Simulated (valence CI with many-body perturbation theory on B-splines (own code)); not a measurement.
Rb¹⁵⁺: what the settings do

Computed by relativistic CI+MBPT: four valence electrons over a frozen Dirac-Fock core [Ar], radial functions for each j: 6 s, 6 p, 5 d, 5 f, 1 g, with the one-electron correlation potential Σ1, the two-electron term Σ2, the three-electron term Σ3, Breit, model QED; selected CI, second order for the rest, scaled by the run's own slope (own B-spline code, finite nucleus).

No measured levels were compared; by estimate terms of the open shell hold to 2 to 4 % of their energy, and close levels can change places. Only levels of the ground parity were solved; by the run's estimate the other parity begins above the list, which can be wrong where configurations are misplaced.

The reference run has the lowest level 3d4 5D_0 and an ionisation energy of 549.968 eV. Its largest variational space holds 7936 state functions.

Names give the largest LS component (configuration and term), which can be under half, so a name can repeat, a term be missing and a line seem to break the LS rules; names also repeat where a configuration has a term twice.

Changed runs:
A. size limit of the variational space 10000 → 3000; second order for the rest on → off
B. selection threshold (hartree) 2e-08 → 2e-07
C. size limit of the variational space 10000 → 1500; highest l in the core sums 6 → 5; second order for the rest on → off
D. start configuration 3d4 → 3s4 (bad on purpose)

Excitation energies of the reference run in cm⁻¹, and shifts in cm⁻¹:

```csv
Level,Reference,A,B,C
3d4 5D_1,3087,+82,-0.5,+596
3d4 5D_2,7416,+297,-0.5,+1459
3d4 5D_3,12177,+407,-0.7,+1750
3d4 5D_4,17029,+331,-0.6,+1780
3d4 3P_0,52830,+0.6,-0.1,+11
3d4 3H_4,58755,+749,-2.2,+2623
3d4 3P_1,65470,+238,-2.1,+1221
3d4 3H_5,65604,+309,-2.7,+1634
3d4 3F_3,68173,+849,-2.9,+2779
3d4 3H_6,69661,+19,-1.0,+1047
3d4 3F_2,70093,+763,-2.0,+2567
3d4 3F_4,73644,+756,-2.1,+2709
Ionisation energy (eV),549.968,+0.0011,+3.9e-05,+0.064
```

Run D: It gave no result: a shell was given more electrons than it holds. The program said: "a valence shell holds more than 4l+2 electrons".

Timing: 4 of the runs behind this took 16 to 22 s of wall time each, on one thread of Arm Neoverse V1. The hosts were shared, so the times are rough.
